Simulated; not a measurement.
Reactions of C5H7F, SMILES `C#CC(C)(C)F`.

Computed with an electronic-structure code on PBE0-D4/def2-TZVP structures; ΔE is electronic, products minus reactants. CBS: MP2 limit from def2 TZ/QZ plus the TZ coupled-cluster correction, frozen cores. This one scheme is used for every species. DFT in def2-TZVPP. B3LYP here is the variant with VWN-RPA as its local correlation; programs differ in this. For Mg, Se outer-core shells are correlated without core-valence functions, which leaves a few kJ/mol of doubt a bond. Scalar relativity is left out up to krypton. Each species was taken in one conformer, which may not be the lowest.

| reaction | B3LYP-D4 (eV) | ωB97M-V (eV) | PBE-D4 (eV) |
| --- | --- | --- | --- |
| `C#CC(C)(C)F` + `C=S` → `CC(C)(F)C=S` + acetylene | -0.06 | -0.08 | -0.06 |
| `C#CC(C)(C)F` + `FCCCl` → `C#CC(F)CCl` + `CC(C)F` | 0.04 | 0.05 | 0.03 |
| `C#CC(C)(C)F` + `O[SiH](F)[SeH]` → `C[Se][SiH](O)F` + `C#CC(C)F` | 0.21 | 0.27 | 0.21 |
| `C#CC(C)(C)F` + `[OH][Mg][SH]` → `C[S][Mg][OH]` + `C#CC(C)F` | 0.48 | 0.54 | 0.46 |
| `C#CC(C)(C)F` + `C1[SiH2]S1` → `C#C[SiH]1CS1` + `CC(C)F` | -0.65 | -0.61 | -0.61 |

Question: Give the CCSD(T)/CBS values in the same order. (Best estimate.)

Answer: the program gave: -0.09, 0.06, 0.27, 0.54, -0.64 eV.

Largest T1 diagnostic: 0.016, for `C=S`.

Wall times of runs on species here (4 to 13 atoms): PBE-D4/def2-TZVPP single point (14 runs), 0.4 to 14 s each on 2 to 4 threads, plus one NVIDIA H100 GPU for one of the runs; PBE0-D4/def2-TZVP vibrational analysis (10 runs), 6 s to 11 min each on 2 to 4 threads. They ran on various AMD EPYC, Arm Neoverse and Intel Xeon processors (where recorded). Some hosts and some GPUs were shared, and the program was a development build.
